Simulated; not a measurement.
(ring)TiCl3: r2SCAN-D4/def2-TZVP single points on relaxed structures, gas phase. Core potentials for I, no spin–orbit coupling. Names give formal oxidation states. The structures are stationary points that may keep the symmetry of their start. Remarks come from the PBE and PBE0 runs and from stability tests at other levels; not every state was tested. HOMO above LUMO (over both spins in singlets and doublets, within one spin in higher multiplets; at PBE or PBE0), or a gap under 0.15 eV within one spin, warns that the state may not be the lowest or that an electron is smeared out.

```csv
species,atoms,state,geometry,HOMO (eV),LUMO (eV),gap (eV),vertical triplet (eV),point group (within 0.1 Å),remarks
Ti(C5H4Cl)Cl3 (C5H4Cl4Ti),14,singlet,r2SCAN-D4/def2-SVP,-6.85,-3.87,2.98,2.90,–,gap within one spin near zero at PBE or PBE0 (triplet)
Ti(C5H4I)Cl3 (C5H4Cl3ITi),14,singlet,PBE-D4/def2-SVP,-6.60,-3.87,2.73,2.77,–,–
Ti(C5H4F)Cl3 (C5H4Cl3FTi),14,singlet,PBE-D4/def2-SVP,-6.91,-3.87,3.04,2.90,–,gap within one spin near zero at PBE or PBE0 (triplet)
Ti(C5H4CCH)Cl3 (C7H5Cl3Ti),16,singlet,PBE0-D4/def2-SVP,-6.61,-3.77,2.85,2.73,–,–
Ti(C5H4CF3)Cl3 (C6H4Cl3F3Ti),17,singlet,PBE-D4/def2-SVP,-7.28,-4.07,3.21,3.06,–,"gap within one spin near zero at PBE or PBE0 (triplet), HOMO above LUMO (triplet)"
Ti(C5H4CH2OH)Cl3 (C6H7Cl3OTi),18,singlet,r2SCAN-D4/def2-SVP,-6.87,-3.81,3.06,2.94,–,gap within one spin near zero at PBE or PBE0 (triplet)
Ti(C5H4vinyl)Cl3 (C7H7Cl3Ti),18,singlet,PBE-D4/def2-SVP,-6.38,-3.75,2.64,2.43,–,restricted SCF unstable in HF
"Ti(1,3-C5H3Me2)Cl3 (C7H9Cl3Ti)",20,singlet,r2SCAN-D4/def2-SVP,-6.59,-3.58,3.01,2.82,Cs,gap within one spin near zero at PBE or PBE0 (triplet)
```

The gap (eV) runs from 2.64 (Ti(C5H4vinyl)Cl3) to 3.21 (Ti(C5H4CF3)Cl3). The vertical triplet (eV) runs from 2.43 (Ti(C5H4vinyl)Cl3) to 3.06 (Ti(C5H4CF3)Cl3).

Timing: 32 of the runs behind this (inputs of 14 to 20 atoms) took 3.1 s to 3.6 min of wall time each (median 34 s), on 2 to 6 threads of various AMD EPYC, Arm Neoverse and Intel Xeon processors, plus one NVIDIA H100 GPU for 4 of the runs. Of these: PBE0-D4/def2-TZVP single point (8 runs, 14 to 20 atoms), 3.1 to 48 s each on 2 to 6 threads, plus one NVIDIA H100 GPU for one of the runs; PBE0-D4/def2-SVP relaxation (16 atoms), 57 s on 4 threads. This isn't a like-for-like benchmark. The hosts and some GPUs were shared with other jobs. The program was a development build.
